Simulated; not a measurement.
PBE exchange is replaced step by step with exact exchange (0 % is PBE, 25 % PBE0; no dispersion term), basis def2-SVP. System: OsCp(CO)2(CN) (C8H5NO2Os). The state is a singlet with charge 0. Geometry: PBE-D4/def2-SVP, each spin state at its own.

Geometry of the singlet:

| atom | x (Å) | y (Å) | z (Å) |
| --- | --- | --- | --- |
| Os1 | -0.6577 | 0.1041 | -0.0146 |
| C2 | 1.4126 | 0.2420 | -1.0356 |
| C3 | 1.2938 | -1.0715 | -0.4689 |
| C4 | 1.1719 | -0.9499 | 0.9509 |
| C5 | 1.2180 | 0.4602 | 1.2780 |
| C6 | 1.3670 | 1.1901 | 0.0559 |
| H7 | 1.5426 | 0.4778 | -2.0977 |
| H8 | 1.2543 | -2.0099 | -1.0362 |
| H9 | 1.0783 | -1.7776 | 1.6633 |
| H10 | 1.1777 | 0.8900 | 2.2862 |
| H11 | 1.4550 | 2.2799 | -0.0359 |
| C12 | -1.6714 | 1.4783 | -0.8153 |
| O13 | -2.2515 | 2.3544 | -1.3135 |
| C14 | -1.9613 | -0.0896 | 1.3369 |
| O15 | -2.7243 | -0.2128 | 2.2056 |
| C16 | -1.6248 | -1.2586 | -1.1393 |
| N17 | -2.0801 | -2.1071 | -1.8198 |

In the def2 sets Os takes a core potential; there is no spin–orbit coupling.

```
exact exchange (%)  HOMO (eV)  LUMO (eV)  gap (eV)  triplet − singlet (kJ/mol)
                 5      -6.21      -2.09      4.12                       252.6
                10      -6.45      -1.91      4.54                       255.9
                15      -6.69      -1.73      4.95                       259.0
                35      -7.65      -1.00      6.65                       269.7
                50      -8.38      -0.44      7.94                       276.2
```

Cost: 10 timed runs behind this (inputs of 17 atoms) took 9.5 to 25 s of wall time each (median 12 s), on 2 threads of AMD EPYC 7R13. Launch command: `dft run in.yaml --threads 2 --pin off --events-out ev --progress --plain --max-ram 22528MiB --backend cpu`. The hosts were shared, so the times are rough. The program was a development build.
